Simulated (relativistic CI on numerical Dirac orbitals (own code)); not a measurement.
# Th LXXXIV: sensitivity of the levels to the model

Base calculation: Dirac-Coulomb-Breit CI, separate exchange-only KLI orbitals for each configuration, model QED, unscaled Slater integrals.

Configurations in the expansion (outside the closed core 1s2): 2s2 2p3, 2s 2p4, 2p5, 2s2 2p2 3s, 2p4 3s, 2s2 2p2 3p, 2p4 3p, 2s2 2p2 3d, 2p4 3d, 2s 2p3 3s, 2s 2p3 3p, 2s 2p3 3d, 2s2 2p2 4s, 2s2 2p2 4p, 2s2 2p2 4d, 2s2 2p2 4f. Levels of other configurations are missing.

Variants: (1) only the first 3 configurations. Shifts of the energy above 2s2 2p3 2P°_3/2, in eV, for the lowest level and the first level of each name with at least 55 % of one term (blank where a level changes its place among those of its configuration and J or its character, or is not in the variant):

```
            Level     Base  Δ(1)
  2s2 2p3 2P°_3/2      0.0   0.0
  2s2 2p3 4S°_3/2   3539.6  -0.7
  2s2 2p3 2D°_5/2   3561.2  -0.7
  2s2 2p3 2P°_1/2   3636.3  -0.9
    2s 2p4 4P_5/2   4022.2  -0.6
    2s 2p4 2S_1/2   4164.8  -0.4
    2s 2p4 4P_3/2   7602.7  -1.1
    2s 2p4 2D_5/2   7646.6  -0.9
    2s 2p4 2P_1/2   7742.8  -0.6
    2s 2p4 2D_3/2   7747.2  -0.5
      2p5 2P°_3/2   8280.6   0.0
      2p5 2P°_1/2  11863.2  -0.3
2s2 2p2 3s 4P_3/2  16507.1      
2s2 2p2 3s 2P_1/2  16520.5
```

At this charge energies of transitions that change n are usually good to better than 1 %, and those within a shell (Δn = 0) to a few per cent.

Ionisation energy from the two ground configurations alone: base 25351.9 eV. The NIST ASD value (theoretical) is 25360 eV.

LS names give the leading component of a level, which can be under half, so a name can repeat, a term be missing and a line seem to break the LS rules.

Run times: of two timed runs behind this, the shorter took 0.05 s of wall time and the longer 1.4 s, on one thread (processor not recorded).
